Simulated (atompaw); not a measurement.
**iridium PAW (atompaw): all-electron and pseudo phase curves**

```json
{
  "Element": "Ir (Z = 77)",
  "Generator": "atompaw 4.2.0.5",
  "Type": "PAW",
  "Functional": "LDA (PW92)",
  "Relativity": "scalar-relativistic",
  "Frozen core": "[Kr] 4d10 4f14 5s2",
  "Valence charge": "15",
  "Reference configuration": "5p6 5d7 6s1.75 6p0 (charge +0.25)",
  "Partial waves": "6s (bound): rc 2.85 bohr; 6s channel at -0.3 Ry: rc 2.85 bohr; 5p (bound): rc 1.70 bohr; 6p (bound, empty): rc 2.85 bohr; 5d (bound): rc 1.50 bohr; 5d channel at 0.75 Ry: rc 1.50 bohr",
  "Local potential": "troulliermartins scheme with l = 3 at 0 Ry, radius 2.30 bohr",
  "Core correction": "smooth core density matched at 2.40 bohr",
  "Augmentation charge": "besselshape compensation charge, radius 2.05 bohr; PAW radius 2.85 bohr; waves and projectors: custom rrkj gramschmidtortho"
}
```

The phase is arctan(r·u′/u) with u = r·R(r), unwrapped; energies in Ry, scanned from -6 to 5 Ry. A pole is an energy at which the radial function vanishes at the test radius. The pseudo phase is shifted by a multiple of π to meet the all-electron one at the reference energy, and phase errors are pseudo minus all-electron; the curves can meet again beyond the range given. Levels narrower than the energy grid can be missing from the lists of poles. n/a: not evaluated, since a narrow level or a reset projector energy made the automatic matching unsafe.

| channel | radius (bohr) | reference energy (Ry) | poles, all-electron | poles, pseudo | unbroken range about the reference energy with phases within 0.05 rad | phase error 1 Ry above the reference energy (rad) |
| --- | --- | --- | --- | --- | --- | --- |
| s | 2.86 | -0.61 | 0.78 | 0.78 | n/a | n/a |
| p | 2.86 | -0.20 | -4.16, 2.20 | -4.16, 2.01 | below 3.0 | -0.012 |
| d | 2.86 | -0.68 | -0.43, 4.67 | -0.43, 4.68 | the whole range | +0.000 |

Note: ghost state, extra bound levels that the all-electron valence spectrum of the same l lacks: s at -26.3 eV. A true bound ghost makes a file unfit for plane-wave use.

Phases in the d channel:

| E (Ry) | all-electron | pseudo |
| --- | --- | --- |
| -6.00 | 1.426 | 1.426 |
| -5.52 | 1.419 | 1.419 |
| -5.04 | 1.412 | 1.412 |
| -4.56 | 1.403 | 1.403 |
| -4.08 | 1.393 | 1.393 |
| -3.60 | 1.380 | 1.380 |
| -3.12 | 1.364 | 1.364 |
| -2.64 | 1.342 | 1.342 |
| -2.16 | 1.310 | 1.310 |
| -1.68 | 1.253 | 1.253 |
| -1.20 | 1.094 | 1.094 |
| -0.72 | -0.964 | -0.963 |
| -0.24 | -1.675 | -1.675 |
| 0.24 | -1.813 | -1.813 |
| 0.72 | -1.945 | -1.945 |
| 1.20 | -2.184 | -2.184 |
| 1.68 | -2.863 | -2.863 |
| 2.16 | -3.942 | -3.942 |
| 2.64 | -4.362 | -4.361 |
| 3.12 | -4.523 | -4.522 |
| 3.60 | -4.608 | -4.607 |
| 4.08 | -4.663 | -4.662 |
| 4.56 | -4.704 | -4.703 |

Time and hardware: the atompaw run behind this took 8.1 s (wall time) on one thread (processor not recorded).
